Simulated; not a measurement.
Computed with an electronic-structure code on PBE0-D4/def2-TZVP structures; ΔE is electronic, products minus reactants. CCSD(T)/CBS is the MP2 limit (def2-TZVPP, def2-QZVPP) plus CCSD(T) − MP2 in def2-TZVPP, frozen cores. This one scheme is used for every species. DFT in def2-TZVPP. B3LYP here is the variant with VWN-RPA as its local correlation; programs differ in this. One conformer a species, not always the lowest.

`COCBCl` + NH₃ → `NCBCl` + CH₃OH  (substitution at a C–O bond)

**Question.** Is it downhill or uphill in electronic energy at CCSD(T)/CBS, and by how much? (Best estimate.)

**Answer.** The calculation gave: Downhill: ΔE = -1.2 kcal/mol.

**Question.** What do these levels give: LDA (SPW92), B3LYP-D4, ωB97X-V, PBE, revPBE, r2SCAN? (Best estimate.)

**Answer.** The calculation gave: LDA (SPW92) -1.5, B3LYP-D4 -0.7, ωB97X-V -0.7, PBE -1.5, revPBE -1.7, r2SCAN -0.7 kcal/mol.

**Question.** What do rigid-rotor, harmonic-oscillator terms from PBE0-D4/def2-TZVP frequencies (298.15 K, 1 bar) make of the CCSD(T)/CBS value? (An estimate is asked.)

**Answer.** Computed: ΔZPE = +0.9 kcal/mol, ΔH = -0.7 kcal/mol, ΔS = 16 J/(mol·K), ΔG = -1.8 kcal/mol.

Largest T1 diagnostic among the species: 0.011.

Leaving LDA and LC-ωPBE aside and taking each functional with its dispersion term where it has one, the values, not all of them listed here, spread over 1.7 kcal/mol, from PBE-QIDH to B97M-V. At CCSD(T), def2-SVP lies +0.7 kcal/mol from the extrapolated value and def2-TZVPP +0.6 kcal/mol.

Wall times of runs on species here (4 to 11 atoms): CCSD(T)/def2-SVP single point (4 runs), 0.51 to 3.2 s each; B3LYP-D4/def2-TZVPP single point (4 runs), 0.83 to 3.9 s each; MP2/def2-QZVPP single point (2 runs), 16 s each; PBE0-D4/def2-TZVP vibrational analysis (4 runs), 7.5 s to 1.7 min each. They ran on 2 to 4 threads of various AMD EPYC, Arm Neoverse and Intel Xeon processors (where recorded). Some hosts were shared with other jobs. The program was a development build.
